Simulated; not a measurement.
`C[S][Ga]([CH3])[F]` + H₂S → `[CH3][Ga]([F])[SH]` + CH₃SH at 500 K and 1 bar (ligand exchange at a Ga–S bond).

Computed with an electronic-structure code on PBE0-D4/def2-TZVP structures; ΔE is electronic, products minus reactants. CBS: MP2 limit from def2 TZ/QZ plus the TZ coupled-cluster correction, frozen cores. This one scheme is used for every species. For Ga outer-core shells are correlated without core-valence functions, which leaves a few kJ/mol of doubt a bond. Scalar relativity is left out up to krypton. Each species was taken in one conformer, which may not be the lowest.

```csv
species,CCSD(T)/CBS energy (Eh),H − E (kJ/mol),S (J/(mol·K))
`C[S][Ga]([CH3])[F]`,-2501.31492,255.6,480.8
H₂S,-398.97279,57.0,224.0
`[CH3][Ga]([F])[SH]`,-2462.06172,167.7,416.6
CH₃SH,-438.22835,145.1,283.7
```

H − E and S are ideal-gas, rigid-rotor, harmonic terms from PBE0-D4/def2-TZVP, for one conformer and one mirror image of each species. 1 Eh = 2625.50 kJ/mol, R = 8.31446 J/(mol·K).

By hand: ΔE, ΔH, ΔS and ΔG.

ΔE = (-2462.06172) + (-438.22835) − (-2501.31492) − (-398.97279) = -0.00236 Eh = -6.2 kJ/mol. Δ(H − E) = 167.7 + 145.1 − 255.6 − 57.0 = 0.2, so ΔH = -6.0 kJ/mol. ΔS = 416.6 + 283.7 − 480.8 − 224.0 = -4.5 J/(mol·K). ΔG = -6.0 − 500 × (-4.5)/1000 = -3.8 kJ/mol.

By hand: the equilibrium constant, and the temperature at which ΔG would vanish if ΔH and ΔS stayed fixed.

log₁₀ K = −ΔG/(RT ln 10) = 0.4. ΔG = 0 at ΔH/ΔS = 1333 K, though so small a ΔH makes that figure unsure.

TΔS isn't small against ΔH here. The sign of ΔG lies within the doubt. A doubt of 5 kJ/mol in ΔE shifts log₁₀ K by 0.5 here. Other conformers and mirror images would add mixing entropy, several J/(mol·K) or more a flexible species. Modes under 60 cm⁻¹, often nearly free rotors, make the harmonic entropy too high. These are equilibria of isolated gas molecules and say nothing of rates. Largest T1 diagnostic: 0.013 (customary marks: 0.02 for closed shells, 0.045 for open ones).

Wall-clock times of runs on species here (3 to 11 atoms): PBE0-D4/def2-TZVP relaxation (4 runs), 0.6 to 90 s each; PBE0-D4/def2-TZVP vibrational analysis (4 runs), 2.9 to 93 s each. They ran on 2 to 4 threads of various AMD EPYC, Arm Neoverse and Intel Xeon processors (where recorded). Some hosts were shared, and the program was a development build.
